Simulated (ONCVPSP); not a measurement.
**Plane-wave convergence, ONCV potential for bismuth**

ONCVPSP 4.0.1 input, shortened (lines: element, Z, core and valence counts, functional; n l f; lmax; l rc ep ncon nbas qcut; lloc lpopt rc5 dvloc0; l nproj debl; icmod fcfact rcfact), PBE, scalar-relativistic:

```
  Bi 83.00   13    2        4      upf
    1    0    2.00
    2    0    2.00
    2    1    6.00
    3    0    2.00
    3    1    6.00
    3    2   10.00
    4    0    2.00
    4    1    6.00
    4    2   10.00
    4    3   14.00
    5    0    2.00
    5    1    6.00
    5    2   10.00
    6    0    2.00
    6    1    2.00
    1
    0    1.60    0.00    4    7    3.50
    1    1.80    0.00    4    7    3.70
    4    4    1.35    0.00
    0    2    1.10
    1    1    2.70
    2    0.60    0.75
```

Q: For each optimised wave give the share of its norm inside rc, the residual kinetic energy above qcut (Ha) and the cutoffs (Ha) for errors of 10, 1, 0.1 and 0.01 mHa per electron.

A:

```
         wave  norm inside rc  residual KE  10 mHa  1 mHa  0.1 mHa  0.01 mHa
           6s           0.219      9.3e-03     5.9   43.2     53.5      91.4
s projector 2           0.093      4.5e-03     5.4    8.4     60.2      75.3
           6p           0.129      9.4e-03     5.0   40.5     48.8      79.3
```

The occupied waves need 43 Ha and 54 Ha for 1 and 0.1 mHa. Note: ghosts flagged at negative energy: s at -1378.7 eV, s at -78.7 eV, p at -14.6 eV; GHOST(+) flagged for s at 477.0 eV. A true bound ghost makes a file unfit for plane-wave use. 4 of 4 tests not solved or not reliable.

The ONCVPSP run behind this took 2.6 s on one thread (processor not recorded).
